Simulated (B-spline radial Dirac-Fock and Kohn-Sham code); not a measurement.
Anomalous scattering factors of Md, 506.3 eV to 6.9303 keV

These are calculated numbers from a radial B-spline solver; the model is the dispersion relation over Dirac-Hartree-Slater subshell photoionisation cross sections, with the Kissel-Pratt high-energy constant (isolated atom, no bound-bound lines or fine structure). The forward scattering factor is f₀ + f′ + i f″.

Edges near this range: M1 7412.0 eV, M2 7010.2 eV, M3 5539.5 eV, M4 4897.6 eV, M5 4616.0 eV, N1 1997.1 eV, N2 1806.6 eV, N3 1403.4 eV, N4 1099.7 eV, N5 1028.1 eV, N6 626.5 eV, N7 606.3 eV, O1 463.8 eV, O2 383.6 eV.

```csv
hν (eV),λ (Å),f′ (e),f″ (e)
506.3,24.49,-72.985,7.071
659.9,18.79,-87.215,9.439
803,15.44,-79.795,49.479
957.4,12.95,-58.437,46.993
978.2,12.67,-57.211,46.265
1000,12.40,-56.356,45.490
1253.6,9.890,-40.753,45.596
1486.9,8.338,-32.476,41.434
1510,8.211,-31.696,40.829
1658,7.478,-27.945,37.175
1876,6.609,-24.630,32.886
2000,6.199,?,?
2345,5.287,-20.643,25.901
2984.4,4.154,-19.423,19.308
4000,3.100,-22.610,13.200
4510.9,2.749,-30.558,11.219
4629,2.678,-44.406,18.317
4831,2.566,-31.165,23.085
5414.7,2.290,-20.337,27.154
6000,2.066,-13.587,27.150
6332,1.958,-11.459,25.001
6403.9,1.936,-11.125,24.568
6930.3,1.789,-9.994,21.710
```

Question: What are f′ and f″ at 2000 eV?

Answer: f′ = -23.774 and f″ = 31.141 electrons. By the optical theorem f″ corresponds to a photoabsorption cross section 2 rₑ λ f″ = 1.09e+06 b.
